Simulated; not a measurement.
Values are calculated unless marked as measured or tabulated.
All-electron atom: neutral roentgenium in [Rn] 5f14 6d10 7p1 (a chosen configuration; the ground configuration is not known).

Level of theory: scalar-relativistic Kohn-Sham, BP86, spin-polarised, spherical densities, point nucleus; open shells are filled with parallel spins first (spin-orbit coupling, left out, can overturn this in heavy ions) (a radial shooting solver on a logarithmic mesh with Libxc functionals).

Energy parts (eV):
| part | energy |
|---|---|
| total | -1249755.34 |
| kinetic | 1671231.88 |
| electron-nucleus | -3348065.28 |
| Hartree | 445492.21 |
| exchange-correlation | -18414.16 |

Orbitals (lengths in bohr, moments of r in powers of bohr; r(90%) holds 90 % of the orbital's charge):
\begin{tabular}{lrrrr}
orbital & occ. & eigenvalue (eV) & r(90%) & <r^2> \\ \hline
1s up & 1 & -188970.4 & 0.0189 & 0.0001430 \\
1s down & 1 & -188970.4 & 0.0189 & 0.0001430 \\
2s up & 1 & -38307.28 & 0.0659 & 0.002086 \\
2s down & 1 & -38307.28 & 0.0659 & 0.002086 \\
2p up & 3 & -28729.94 & 0.0692 & 0.002181 \\
2p down & 3 & -28729.94 & 0.0692 & 0.002181 \\
3s up & 1 & -10228.68 & 0.161 & 0.01361 \\
3s down & 1 & -10228.68 & 0.161 & 0.01361 \\
3p up & 3 & -7676.340 & 0.178 & 0.01640 \\
3p down & 3 & -7676.338 & 0.178 & 0.01640 \\
3d up & 5 & -6144.159 & 0.169 & 0.01400 \\
3d down & 5 & -6144.159 & 0.169 & 0.01400 \\
4s up & 1 & -2901.427 & 0.332 & 0.06091 \\
4s down & 1 & -2901.425 & 0.332 & 0.06091 \\
4p up & 3 & -2077.892 & 0.376 & 0.07746 \\
4p down & 3 & -2077.890 & 0.376 & 0.07746 \\
4d up & 5 & -1494.793 & 0.397 & 0.08358 \\
4d down & 5 & -1494.791 & 0.397 & 0.08358 \\
4f up & 7 & -949.2808 & 0.390 & 0.07579 \\
4f down & 7 & -949.2795 & 0.390 & 0.07579 \\
5s up & 1 & -742.1784 & 0.646 & 0.2360 \\
5s down & 1 & -742.1769 & 0.646 & 0.2360 \\
5p up & 3 & -469.8907 & 0.754 & 0.3189 \\
5p down & 3 & -469.8891 & 0.754 & 0.3189 \\
5d up & 5 & -258.8170 & 0.868 & 0.4114 \\
5d down & 5 & -258.8138 & 0.868 & 0.4114 \\
5f up & 7 & -65.6553 & 1.10 & 0.6217 \\
5f down & 7 & -65.6516 & 1.10 & 0.6217 \\
6s up & 1 & -130.1069 & 1.33 & 0.9975 \\
6s down & 1 & -130.1039 & 1.33 & 0.9976 \\
6p up & 3 & -58.7421 & 1.71 & 1.610 \\
6p down & 3 & -58.7480 & 1.71 & 1.609 \\
6d up & 5 & -8.8483 & 2.82 & 3.955 \\
6d down & 5 & -8.7307 & 2.78 & 3.858 \\
7p up & 1 & -2.3044 & 6.69 & 22.06 \\
\end{tabular}

The highest occupied level is 7p up at -2.304 eV. Summed over all electrons, <r^2> = 90.75 bohr^2, which gives a Langevin (diamagnetic) susceptibility term of -71.9 x 10^-6 cm^3/mol. The density falls to 0.001 e/bohr^3 at r = 4.70 bohr. Spin moment in Bohr magnetons: 1.

Time and hardware: the calculation behind this needed 0.32 s of wall time on one thread (processor not recorded).
